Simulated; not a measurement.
Consider the ligand exchange at a B–N bond: `O/C=N/BF` + `[OH][GeH3]` → `FB[O][GeH3]` + `N=CO`.

Isolated molecules relaxed with PBE0-D4/def2-TZVP; ΔE leaves out vibrations. CBS: MP2 limit from def2 TZ/QZ plus the TZ coupled-cluster correction, frozen cores. This one scheme is used for every species. DFT in def2-TZVPP. B3LYP here is the variant with VWN-RPA as its local correlation; programs differ in this. HSE06 is defined as in plane-wave codes. For Ge outer-core shells are correlated without core-valence functions, which leaves a few kJ/mol of doubt a bond. Scalar relativity is left out up to krypton. One conformer a species, not always the lowest.

Is it downhill or uphill in electronic energy at CCSD(T)/CBS, and by how much? (Best estimate.)

Computed: Downhill: ΔE = -0.71 eV.

What do these levels give: PBE0-D4, r2SCANh-D4, HSE06-D4, CAM-B3LYP-D4, PBE, B3LYP, HSE06, CCSD(T)/def2-TZVPP, HF/def2-QZVPP, HF/CBS(def2), MP2/CBS(def2), CCSD/CBS(def2)? (An estimate is asked.)

Computed: PBE0-D4 -0.62, r2SCANh-D4 -0.65, HSE06-D4 -0.61, CAM-B3LYP-D4 -0.67, PBE -0.56, B3LYP -0.62, HSE06 -0.61, CCSD(T)/def2-TZVPP -0.74, HF/def2-QZVPP -0.80, HF/CBS(def2) -0.80, MP2/CBS(def2) -0.68, CCSD/CBS(def2) -0.73 eV.

Largest T1 diagnostic among the species: 0.015.

At CCSD(T), def2-SVP lies −0.06 eV from the extrapolated value and def2-TZVPP −0.03 eV. In def2-TZVPP, CCSD(T) changes the Hartree–Fock value by +0.05 eV (the triples alone add +0.01 eV) and MP2 changes it by +0.08 eV. Leaving LDA and LC-ωPBE aside and taking each functional with its dispersion term where it has one, the values, not all of them listed here, spread over 0.14 eV, from BHLYP-D4 to revPBE-D4.

Wall times of runs on species here (6 to 8 atoms): revPBE-D4/def2-TZVPP single point (4 runs), 0.35 to 2.1 s each on 2 to 4 threads; BHLYP-D4/def2-TZVPP single point (4 runs), 0.45 to 3.2 s each on 2 to 4 threads; MP2/def2-QZVPP single point (2 runs), 14 to 19 s each on 2 threads; CCSD(T)/def2-QZVPP single point (2 runs), 29 s to 9.2 min each on 2 to 4 threads. They ran on Arm Neoverse V2 or Intel Xeon 6975P-C. The hosts were shared with other jobs. The program was a development build.
